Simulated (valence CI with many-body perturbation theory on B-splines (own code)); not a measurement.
**Run record, Th9+**

Computed by valence CI with perturbative core correlation (CI+MBPT): three valence electrons over a frozen Dirac-Fock core [Xe] 4f14 5d10, a basis of 5 s, 5 p, 5 d, 5 f, 2 g functions for each j, with the one-electron correlation potential Σ1 (screened to all orders), the two-electron term Σ2, the three-electron term Σ3, Breit, model QED; selected single and double excitations, second order for the rest, scaled by the run's own slope (own B-spline code, finite nucleus).

Command, and the settings that its task file holds:

```sh
python run_cv.py task.json out
```

```
atom Th  Z=90  mass_number=232  rms_radius_fm=5.7848
core [Xe] 4f14 5d10
valence 6s2 6p1
avg = 1
basis = S
breit = 1
cap = 10000
capref = 1200
cscale = 1
de = 0.0
dress = 0
eps = 2e-08
extrap = 1
h = 0.8
hh = 1
l2 = 3
lcore = 6
maxit = 60
n2 = 5
natural = 1
nlev = 20
nno = [2, 2, 3, 3, 2]
nroot = 26
nsp = [3, 3, 2, 2, 0]
pt2 = 1
qed = 1
rpa = 1
s1 = 1
s2 = 1
s3 = 1
screen = 1
tol = 2e-05
whole = 1
```

It took 49 s on 1 thread of Arm Neoverse V1 (shared host).

Log. The first blocks belong to the next ion, which gives the ionisation energy. Fields: 2J, parity (1 odd), roots, reference size, generating configurations, candidates as configurations/state functions, variational space P, stored matrix elements, Davidson steps; e2 is the range of second-order energies in hartree. The first line gives the box (bohr), its intervals, the orbitals and the steps of their self-consistent field. Window is the range of levels sought, series limit the energy at which the first omitted orbital would enter, core excitation an estimate of the first excitation out of the core, left out the lowest levels not solved, and shifts from estimates the range by which levels moved from their first estimate, all in cm⁻¹.

```
rmax 12.5 intervals 35 orbitals 39 references ['6s2 6p', '5f 6s2', '6s 6p2', '5f 6s 6p', '6s2 6d'] scf 6 t 1.0
2J=0 par=0 roots 2 ref 17 generators 7 cand 94/94 P 110/110 nnz 0 it 0
2J=0 par=0 roots 2 ref 17 generators 12 cand 1/1 P 111/111 nnz 0 it 0
   second order: generators 19 cand 0/0 e2 -0.00000 -0.00000
reference levels 442, estimated 87, window 306644 1/cm; series limit 605561, core excitation 645977
2J=1 par=1 roots 2 ref 25 generators 9 cand 1000/1527 P 945/1387 nnz 0 it 3
2J=1 par=1 roots 2 ref 25 generators 24 cand 1900/2970 P 1244/1840 nnz 0 it 5
   second order: generators 42 cand 2365/3647 e2 -0.00001 -0.00000
2J=3 par=1 roots 2 ref 44 generators 12 cand 1018/2561 P 1203/2489 nnz 0 it 3
2J=3 par=1 roots 2 ref 44 generators 23 cand 1825/4235 P 1408/2992 nnz 1.3e+06 it 5
   second order: generators 47 cand 3156/7275 e2 -0.00001 -0.00001
2J=1 par=0 roots 5 ref 30 generators 12 cand 799/1233 P 1345/2036 nnz 0 it 3
2J=1 par=0 roots 5 ref 30 generators 35 cand 1752/2741 P 1647/2497 nnz 0 it 5
   second order: generators 79 cand 2341/3600 e2 -0.00001 -0.00000
2J=5 par=1 roots 2 ref 46 generators 11 cand 1131/3374 P 1196/2774 nnz 1.2e+06 it 3
2J=5 par=1 roots 2 ref 46 generators 21 cand 1543/4745 P 1363/3261 nnz 1.6e+06 it 4
   second order: generators 39 cand 2528/7206 e2 -0.00001 -0.00001
2J=7 par=1 roots 2 ref 41 generators 11 cand 1360/4178 P 1119/2700 nnz 1.1e+06 it 4
2J=7 par=1 roots 2 ref 41 generators 22 cand 1747/5500 P 1298/3263 nnz 1.6e+06 it 5
   second order: generators 40 cand 3025/8859 e2 -0.00002 -0.00001
2J=3 par=0 roots 7 ref 47 generators 15 cand 942/2383 P 1522/3324 nnz 1.7e+06 it 4
2J=3 par=0 roots 7 ref 47 generators 41 cand 2417/5756 P 1813/4030 nnz 2.3e+06 it 5
   second order: generators 81 cand 2939/6760 e2 -0.00001 -0.00000
2J=5 par=0 roots 9 ref 50 generators 17 cand 1140/3390 P 1465/3568 nnz 2e+06 it 5
2J=5 par=0 roots 9 ref 50 generators 42 cand 2384/6752 P 1864/4835 nnz 3.4e+06 it 7
   second order: generators 84 cand 2956/7992 e2 -0.00001 -0.00000
2J=7 par=0 roots 6 ref 40 generators 10 cand 1331/4139 P 1383/3556 nnz 2.1e+06 it 3
2J=7 par=0 roots 6 ref 40 generators 31 cand 1886/5952 P 1629/4405 nnz 3e+06 it 4
   second order: generators 61 cand 2689/7784 e2 -0.00002 -0.00000
2J=9 par=0 roots 3 ref 29 generators 7 cand 586/1543 P 1164/2895 nnz 1.5e+06 it 4
2J=9 par=0 roots 3 ref 29 generators 20 cand 1637/4829 P 1369/3477 nnz 2.1e+06 it 5
   second order: generators 40 cand 2316/6549 e2 -0.00001 -0.00000
2J=11 par=0 roots 2 ref 16 generators 3 cand 333/858 P 729/1785 nnz 0 it 3
2J=11 par=0 roots 2 ref 16 generators 9 cand 1101/2849 P 905/2262 nnz 0 it 4
   second order: generators 25 cand 1760/4453 e2 -0.00001 -0.00000
left out: unestimated 436602, estimated 340932, shifts from estimates -2 to 4
operators 4.6
```

The Davidson iterations converged. The settings are bad on purpose, so the numbers may not be properties of the ion.

No measured levels were compared; by estimate levels hold to about 250 cm⁻¹ or 0.2 % of their energy and the worst to 1 %, as in measured heavy ions of charge 2 to 7; those with d or f electrons hold less well.

| Property | Result |
| --- | --- |
| Valence energy | -17.1836 hartree |
| Ionisation energy | 132.06 eV (NIST: 133 ± 2.2 eV (theoretical)) |
| Reference configurations for the orbitals | 6s2 6p, 5f 6s2, 6s 6p2, 5f 6s 6p, 6s2 6d |
| Radial orbitals | 39 |
| Box radius | 12.46 bohr |
| Largest variational space | 4835 |
| Lowest levels | (6s^2 6p1/2) J=1/2 0.000, (6s^2 6p3/2) J=3/2 11.471, (6s 6p1/2^2) J=1/2 13.837, (5f5/2 6s^2) J=5/2 15.190, (5f7/2 6s^2) J=7/2 15.992, (6s 6p1/2 6p3/2) J=3/2 [a] 22.842, (6s 6p1/2 6p3/2) J=5/2 24.404, (6s 6p1/2 6p3/2) J=3/2 [b] 26.507, (5f5/2 6s 6p1/2) J=5/2 [a] 26.679, (6s 6p1/2 6p3/2) J=1/2 27.431, (5f7/2 6s 6p1/2) J=7/2 [a] 27.596, (5f7/2 6s 6p1/2) J=7/2 [b] 28.185, (5f5/2 6s 6p1/2) J=3/2 28.454, (5f5/2 6s 6p1/2) J=5/2 [b] 28.457 eV |

Levels are named by their leading jj configuration (3d3/2^4 stands for four electrons in 3d with j = 3/2), which in mixed levels can hold well under half, so a name can repeat and another be missing. Letters in brackets count levels of one name in rising energy.
